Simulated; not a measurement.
Reactions of GeH8Si2, SMILES `[SiH3][SiH2][GeH3]`.

Gas-phase electronic energies from the program, PBE0-D4/def2-TZVP geometries. CCSD(T)/CBS adds triple-zeta CCSD(T) − MP2 to the extrapolated MP2 energy (def2 sets, frozen cores). This one scheme is used for every species. DFT in def2-TZVPP. For Ge outer-core shells are correlated without core-valence functions, which leaves a few kJ/mol of doubt a bond. Scalar relativity is left out up to krypton. Each species was taken in one conformer, which may not be the lowest.

| reaction | CCSD(T)/CBS(def2) (kJ/mol) |
| --- | --- |
| `[SiH3][SiH2][GeH3]` + `CO[SiH2][GeH3]` → `[GeH3][SiH2][GeH3]` + `CO[SiH2][SiH3]` | ? |
| `[SiH3][SiH2][GeH3]` + `[CH3][AlH][SH]` → `[CH3][AlH][S][GeH3]` + `[SiH3][SiH3]` | ? |
| `[SiH3][SiH2][GeH3]` + `S[SiH2]S` → `[SiH3]S[SiH2]S` + `[SiH3][GeH3]` | ? |
| `[SiH3][SiH2][GeH3]` + `N[Si](F)([SiH3])Cl` → `F[Si]([SiH3])([SiH3])Cl` + `N[SiH2][GeH3]` | 44 |
| `[SiH3][SiH2][GeH3]` + `F[C]1=[CH][GeH2]1` → `[SiH3][C]1=[CH][GeH2]1` + `F[SiH2][GeH3]` | -222 |
| `[SiH3][SiH2][GeH3]` + `OC(O)(F)[SiH3]` → `[SiH3][SiH2][SiH2][GeH3]` + `OC(O)F` | -43 |
| `[SiH3][SiH2][GeH3]` + `O=CBO[SiH3]` → `O=C[BH][GeH3]` + `[SiH3]O[SiH2][SiH3]` | 76 |
| `[SiH3][SiH2][GeH3]` + `[SiH3]N[SiH3]` → `[SiH3][N]([SiH3])[GeH3]` + `[SiH3][SiH3]` | 8 |
| `[SiH3][SiH2][GeH3]` + `[SH][GeH3]` → `[GeH3][S][GeH3]` + `[SiH3][SiH3]` | -28 |
| `[SiH3][SiH2][GeH3]` + `CC[SiH2][SiH3]` → `[SiH3][SiH2][SiH2][SiH2][GeH3]` + `CC` | -29 |

(1) Fill in the missing values. (Estimate.)

Largest T1 diagnostic: 0.018, for `O=C[BH][GeH3]`.

Answers

(1) The program gave: `[SiH3][SiH2][GeH3]` + `CO[SiH2][GeH3]` → `[GeH3][SiH2][GeH3]` + `CO[SiH2][SiH3]`: +0.5 kJ/mol; `[SiH3][SiH2][GeH3]` + `[CH3][AlH][SH]` → `[CH3][AlH][S][GeH3]` + `[SiH3][SiH3]`: -25.7 kJ/mol; `[SiH3][SiH2][GeH3]` + `S[SiH2]S` → `[SiH3]S[SiH2]S` + `[SiH3][GeH3]`: -56.1 kJ/mol.

Wall-clock times of runs on species here (6 to 17 atoms): PBE0-D4/def2-TZVPP single point (29 runs), 0.65 to 5 s each on 2 to 8 threads, plus one NVIDIA H100 GPU for one of the runs; PBE0-D4/def2-TZVP vibrational analysis (25 runs), 20 s to 4 min each on 2 to 8 threads. They ran on various AMD EPYC, Arm Neoverse and Intel Xeon processors (where recorded). Some hosts and some GPUs were shared with other jobs. The program was a development build.
